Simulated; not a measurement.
Results of a calculation; reference values are marked as such.
Q: These are the eigenvalues of the occupied orbitals of an atom or ion with whole-number occupations (hartree). Code: a radial shooting solver on a logarithmic mesh with Libxc functionals. Model: Dirac Kohn-Sham, PBE, spin-unpolarised, spherical densities, finite nucleus; Fermi nuclear charge, rms radius of each element as measured or else 0.836 A^(1/3) + 0.57 fm.

1s1/2: -7566.748
2s1/2: -1558.477
2p1/2: -1523.853
2p3/2: -1059.035
3s1/2: -420.5794
3p1/2: -402.5314
3p3/2: -289.6206
3d3/2: -260.2984
3d5/2: -241.7087
4s1/2: -122.1111
4p1/2: -113.0140
4p3/2: -80.55900
4d3/2: -66.20679
4d5/2: -61.12922
4f5/2: -42.33507
4f7/2: -40.82797
5s1/2: -32.87316
5p1/2: -28.70985
5p3/2: -19.23961
5d3/2: -13.12317
5d5/2: -11.80893
6s1/2: -6.71637
6p1/2: -5.14403
5f5/2: -4.52790
5f7/2: -4.23567
6p3/2: -3.00520
6d3/2: -1.12975
6d5/2: -0.93374
7s1/2: -0.81035
7p1/2: -0.42317
7p3/2: -0.17525

Which element is it, and in what charge state? The configuration may be excited. Open shells, if any, are shared by 2j + 1.

A: Z = 115, moscovium, charge 0: Mc in [Rn] 5f14 6d8 7s2 7p5. The list shows which subshells hold electrons but not how many an open one holds; the 1s level, -7566.7 hartree, gives Z - s = 123.0 by -(Z - s)^2/2, which with screening and relativity narrows Z to a few neighbours, and the depths of the outer levels then fix element, charge and occupations together.

Cost: the run behind this took 0.21 s of wall time on one thread of Arm Neoverse V2. The host was shared with other jobs.
